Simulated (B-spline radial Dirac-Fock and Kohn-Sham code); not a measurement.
Level of theory: relaxed Dirac-Fock hole states (ΔSCF) with Breit and QED corrections and a finite nucleus; a radial finite-basis atomic code. Free atoms and ions in their tabulated ground configurations, energies from the vacuum level.

Problem. Order these levels by binding energy, lowest first.
A. Te²⁺ 4d3/2
B. La²⁺ 5p1/2
C. Mo⁺ 4p3/2
D. Sg²⁺ 6p3/2
E. Es⁵⁺ 6p3/2
F. W⁴⁺ 4f5/2

Solution. B (41.69 eV), C (51.66 eV), D (59.65 eV), A (70.10 eV), E (83.44 eV), F (87.47 eV).

Values without a named source are computed, but for edge energies of neutral atoms, which are taken from tables.
